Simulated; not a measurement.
Results of a calculation; reference values are marked as such.
Question: These are the eigenvalues of the occupied orbitals of an atom or ion with whole-number occupations (eV). Level of theory: scalar-relativistic Kohn-Sham, PBEsol, spin-polarised, spherical densities, finite nucleus; Fermi nuclear charge, rms radius of each element as measured or else 0.836 A^(1/3) + 0.57 fm (a radial shooting solver on a logarithmic mesh with Libxc functionals).

1s up: -139442.5
1s down: -139439.1
2s up: -29920.89
2s down: -29918.91
2p up: -25029.35
2p down: -25026.55
3s up: -10469.09
3s down: -10466.30
3p up: -9113.849
3p down: -9110.708
3d up: -8093.620
3d down: -8090.705
4s up: -5084.369
4s down: -5071.496
4p up: -4579.443
4p down: -4566.411

Which element is it, and in what charge state? The configuration may be excited. Open shells, if any, are filled with parallel spins first.

Answer: Z = 98, californium, charge +64: Cf64+ in [Ar] 3d10 4s2 4p4. The list shows which subshells hold electrons but not how many an open one holds; the 1s level, -5124.4 hartree, gives Z - s = 101.2 by -(Z - s)^2/2, which with screening and relativity narrows Z to a few neighbours, and the depths of the outer levels then fix element, charge and occupations together.

Run time: the run behind this took 0.16 s of wall time on one thread (processor not recorded).
